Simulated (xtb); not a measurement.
xtb input (GFN2-xTB):

```bash
xtb mol.xyz --gfn 2 --ohess tight --chrg -1 --uhf 0
```
mol.xyz:
```
9

O      2.19036240     0.53338224    -0.77031986
C      0.83557771     0.72890509    -0.45998810
C      0.07477248     1.79920209    -0.58412165
C     -1.28183540     1.46315519    -0.10474687
C     -1.57328509     0.19936183     0.35794143
Se    -0.11026392    -0.90609188     0.33373793
H      2.48807797    -0.14041439    -0.22144475
H     -2.03587799     2.26095072    -0.14020751
H     -2.49800110    -0.09259510     0.78228106
```

Output (the five-membered ring opens during this GFN2-xTB optimisation: the bond from Se to the carbon bearing the OH group breaks, so the final bond lengths, frequencies and energies are those of the open-chain anion HO–C≡C–CH=CH–Se⁻):

```
           -------------------------------------------------
          |                Calculation Setup                |
           -------------------------------------------------

           -------------------------------------------------
          |                 G F N 2 - x T B                 |
           -------------------------------------------------

        Reference                      10.1021/acs.jctc.8b01176
      * Hamiltonian:
        H0-scaling (s, p, d)           1.850000    2.230000    2.230000
        zeta-weighting                 0.500000
      * Dispersion:
        s8                             2.700000
        a1                             0.520000
        a2                             5.000000
        s9                             5.000000
      * Repulsion:
        kExp                           1.500000    1.000000
        rExp                           1.000000
      * Coulomb:
        alpha                          2.000000
        third order                    shell-resolved
        anisotropic                    true
        a3                             3.000000
        a5                             4.000000
        cn-shift                       1.200000
        cn-exp                         4.000000
        max-rad                        5.000000

          ...................................................
          :                      SETUP                      :
          :.................................................:
          :  # basis functions                  33          :
          :  # atomic orbitals                  32          :
          :  # shells                           16          :
          :  # electrons                        32          :
          :  max. iterations                   250          :
          :  Hamiltonian                  GFN2-xTB          :
          :  restarted?                      false          :
          :  GBSA solvation                  false          :
          :  PC potential                    false          :
          :  electronic temp.          300.0000000     K    :
          :  accuracy                    1.0000000          :
          :  -> integral cutoff          0.2500000E+02      :
          :  -> integral neglect         0.1000000E-07      :
          :  -> SCF convergence          0.1000000E-05 Eh   :
          :  -> wf. convergence          0.1000000E-03 e    :
          :  Broyden damping             0.4000000          :
          :  net charge                         -1          :
          :  unpaired electrons                  0          :
          ...................................................

 iter      E             dE          RMSdq      gap      omega  full diag
   1    -17.5534525 -0.175535E+02  0.598E+00    3.21       0.0  T
   2    -17.5602934 -0.684096E-02  0.454E+00    1.94       1.0  T
   3    -17.5898711 -0.295777E-01  0.257E+00    2.97       1.0  T
   4    -17.6114449 -0.215738E-01  0.168E+00    2.43       1.0  T
   5    -17.6251491 -0.137042E-01  0.381E-01    2.53       1.0  T
   6    -17.6254501 -0.300902E-03  0.230E-01    2.57       1.0  T
[...]
     5   6 C        6  34 Se                                      1.8662907 (max)
     1   8 O        7   1 H                                       0.9638678 (min)
     4   6 C        8   1 H                                       1.0868872
     5   6 C        9   1 H                                       1.0847830

 * 5 distinct bonds (by element types)

   Z      Z             #   av. dist./Å        max./Å        min./Å
   1 H    6 C           2     1.0858351     1.0868872     1.0847830
   6 C    6 C           2     1.2703537     1.3392244     1.2014831
   1 H    8 O           1     0.9638678     0.9638678     0.9638678
   6 C    8 O           1     1.3283087     1.3283087     1.3283087
   6 C   34 Se          1     1.8662907     1.8662907     1.8662907

           -------------------------------------------------
          |               Frequency Printout                |
           -------------------------------------------------
 projected vibrational frequencies (cm⁻¹)
eigval :       -0.00    -0.00    -0.00    -0.00     0.00     0.00
eigval :       53.20   158.68   185.65   225.47   255.56   278.21
eigval :      407.91   538.94   650.39   699.46   817.83   834.86
eigval :     1164.23  1177.15  1231.42  1325.75  1577.29  2409.10
eigval :     2966.25  2992.13  3507.25
 reduced masses (amu)
   1: 27.86   2: 18.17   3: 42.18   4: 32.44   5: 45.24   6: 64.08   7: 33.32   8: 11.66
   9:  4.41  10: 21.56  11: 12.53  12: 10.34  13: 10.93  14: 19.54  15: 15.58  16:  3.90
  17: 11.82  18:  2.85  19:  4.10  20:  2.84  21:  5.45  22:  8.07  23: 11.71  24: 12.03
  25:  1.75  26:  1.86  27:  1.87
 IR intensities (km·mol⁻¹)
   1:  3.50   2:  0.47   3:  4.17   4:  3.16   5:  6.03   6:  6.59   7:  3.21   8:  0.11
   9: 97.13  10:  1.40  11: 13.95  12: 78.71  13:  1.74  14: 13.86  15:  4.89  16:  8.13
  17:111.51  18:  0.14  19:313.90  20: 20.32  21: 74.29  22:134.11  23:178.67  24:218.05
  25: 85.83  26:158.94  27:  6.13
 Raman intensities (Ä⁴*amu⁻¹)
   1:  0.00   2:  0.00   3:  0.00   4:  0.00   5:  0.00   6:  0.00   7:  0.00   8:  0.00
   9:  0.00  10:  0.00  11:  0.00  12:  0.00  13:  0.00  14:  0.00  15:  0.00  16:  0.00
  17:  0.00  18:  0.00  19:  0.00  20:  0.00  21:  0.00  22:  0.00  23:  0.00  24:  0.00
  25:  0.00  26:  0.00  27:  0.00
 output can be read by thermo (or use thermo option).
 writing <g98.out> molden fake output.
 recommended (thermochemical) frequency scaling factor: 1.0
           -------------------------------------------------
          |             Thermodynamic Functions             |
           -------------------------------------------------

cs  symmetry found (for desy threshold:  0.10E+00) used in thermo

          ...................................................
          :                      SETUP                      :
          :.................................................:
          :  # frequencies                          21      :
          :  # imaginary freq.                       0      :
          :  linear?                             false      :
          :  only rotor calc.                    false      :
          :  symmetry                               cs      :
          :  rotational number                       1      :
          :  scaling factor                  1.0000000      :
          :  rotor cutoff                   50.0000000 cm⁻¹ :
          :  imag. cutoff                  -20.0000000 cm⁻¹ :
          :.................................................:

    mode    ω/cm⁻¹     T·S(HO)/kcal·mol⁻¹    T·S(FR)/kcal·mol⁻¹   T·S(vib)
   ------------------------------------------------------------------------
       1     53.20    -1.39975 ( 56.17%)    -1.03793 ( 43.83%)    -1.24116
       2    158.68    -0.76489 ( 99.02%)    -0.71435 (  0.98%)    -0.76440
       3    185.65    -0.67705 ( 99.48%)    -0.66786 (  0.52%)    -0.67700
Note: The following floating-point exceptions are signalling: IEEE_UNDERFLOW_FLAG IEEE_DENORMAL
normal termination of xtb
       4    225.47    -0.57087 ( 99.76%)    -0.61030 (  0.24%)    -0.57096
       5    255.56    -0.50444 ( 99.85%)    -0.57320 (  0.15%)    -0.50454
       6    278.21    -0.46054 ( 99.90%)    -0.54805 (  0.10%)    -0.46063
   ------------------------------------------------------------------------

   temp. (K)  partition function   enthalpy   heat capacity  entropy
                                   cal/mol     cal/K/mol   cal/K/mol   J/K/mol
 298.15  VIB   57.4                 2788.169     16.973     16.866
         ROT  0.409E+06              888.752      2.981     28.658
         INT  0.235E+08             3676.921     19.953     45.525
         TR   0.171E+28             1481.254      4.968     40.828
         TOT                        5158.1750    24.9216    86.3527   361.2998

       T/K    H(0)-H(T)+PV         H(T)/Eh          T*S/Eh         G(T)/Eh
   ------------------------------------------------------------------------
    298.15    0.822008E-02    0.616584E-01    0.410290E-01    0.206295E-01
   ------------------------------------------------------------------------

         :::::::::::::::::::::::::::::::::::::::::::::::::::::
         ::                  THERMODYNAMIC                  ::
         :::::::::::::::::::::::::::::::::::::::::::::::::::::
         :: total free energy         -17.462919167803 Eh   ::
         ::.................................................::
         :: total energy              -17.483548643854 Eh   ::
         :: zero point energy           0.053438367448 Eh   ::
         :: G(RRHO) w/o ZPVE           -0.032808891397 Eh   ::
         :: G(RRHO) contrib.            0.020629476051 Eh   ::
         :::::::::::::::::::::::::::::::::::::::::::::::::::::

optimized geometry written to: xtbopt.xyz

           -------------------------------------------------
          | TOTAL ENERGY              -17.483548643854 Eh   |
          | TOTAL ENTHALPY            -17.421890201242 Eh   |
          | TOTAL FREE ENERGY         -17.462919167803 Eh   |
          | GRADIENT NORM               0.000520473407 Eh/α |
          | HOMO-LUMO GAP               3.012252751610 eV   |
           -------------------------------------------------

------------------------------------------------------------------------
------------------------------------------------------------------------
 total:
 SCF:
 ANC optimizer:
 analytical hessian:
```
